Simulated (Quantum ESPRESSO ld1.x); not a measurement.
Results of a calculation; reference values are marked as such.
Th II, 89 electrons, occupied as [Rn] 7s2 7d1 (not the ground configuration). Code: ld1.x of Quantum ESPRESSO 7.5. Model: Dirac Kohn-Sham, PBE, spin-unpolarised, spherical densities, point nucleus; open shells fill j = l - 1/2 first.

Radial electron density D(r) = 4 pi r^2 rho(r):

```
   r/bohr * D(r) (the largest magnitude, 169, reaches the edge; | marks zero)
 0.001808 |             *
  0.00255 |                    *
 0.003568 |                            *
 0.004993 |                                    *
 0.006986 |                                          *
 0.009776 |                                            *
  0.01368 |                                         *
  0.01914 |                                      *
  0.02679 |                                            *
  0.03779 |                                                      *
  0.05288 |                                                     *
  0.07399 |                                            *
   0.1035 |                                                   *
   0.1449 |                                                 *
   0.2027 |                                *
   0.2837 |                                     *
    0.397 |                            *
     0.56 |             *
   0.7836 |         *
    1.097 |    *
    1.534 |  *
    2.147 |*
    3.005 *
    4.205 *
    5.884 *
    8.299 *
    11.61 *
    16.25 *
```

D(r) has 4 maxima, at r = 0.00917, 0.0436, 0.121, 0.302 bohr, and minima at 0.0187, 0.0770, 0.216 bohr, inside which lie 2.07, 10.97, 30.16 electrons.

Timing: the run behind this took 0.99 s of wall time on one thread of Intel Xeon at 2.6 GHz. The host was shared, so the time is rough.
